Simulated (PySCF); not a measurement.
Molecule: SMILES [BH3-][N+]#CCC#N, C$_{3}$H$_{5}$BN$_{2}$.

Cartesian coordinates in Å; atom numbers follow the order of the lines, from 1:
```xyz
11

B     2.0111   -0.5415   -0.0801
N     0.4937   -0.6111   -0.2184
C    -0.6503   -0.6697   -0.3205
C    -2.0984   -0.7820   -0.4376
C    -2.7356    0.4603   -0.8710
N    -3.2573    1.4324   -1.2129
H     2.2491   -0.8576    1.0769
H     2.4521   -1.3354   -0.8987
H     2.3087    0.6178   -0.3294
H    -2.5130   -1.0857    0.5392
H    -2.3378   -1.5867   -1.1540
```

Spin–spin couplings on one PBE0-D3(BJ)/def2-SVP geometry, PySCF, gas phase, non-relativistic, equivalent pairs averaged (spin–dipole term only in couplings to heteroatoms); isotopes $^{13}$C, $^{1}$H, $^{11}$B, $^{15}$N; basis pcJ-1.

Question: How do the couplings (Hz) change with the functional? Times are CPU seconds on shared hosts with different chips, so compare them loosely.

Answer: 
```tsv
functional	functions	$^{1}J$(C4,H10)	$^{1}J$(B1,H7)	$^{1}J$(C3,C4)	$^{1}J$(C4,C5)	$^{1}J$(N2,C3)	$^{1}J$(C5,N6)	$^{1}J$(B1,N2)	core-s
LDA	212	110.6	86.0	63.7	52.9	-46.2	-6.3	-4.3	14
PBE	212	134.9	107.6	76.0	63.6	-48.1	-8.6	-7.9	22
KT2	212	144.7	112.7	62.4	50.3	-39.7	-1.5	-1.2	24
B3LYP	212	148.2	116.3	85.4	75.5	-55.1	-17.5	-8.4	18
PBE0	212	140.6	109.6	82.7	72.5	-54.3	-16.3	-8.2	32
B97-2	212	132.7	112.2	81.8	71.1	-51.7	-15.6	-12.6	30
BHandHLYP	212	161.4	123.2	97.7	90.0	-67.2	-30.4	-10.2	36
CAM-B3LYP	212	146.2	112.9	84.5	76.5	-57.2	-19.9	-7.5	45
``` Left out for a near triplet instability: HF/pcJ-1.

Hardware for the timed runs behind this: one thread of Arm Neoverse V2 (where recorded). Some machines were shared with other jobs.
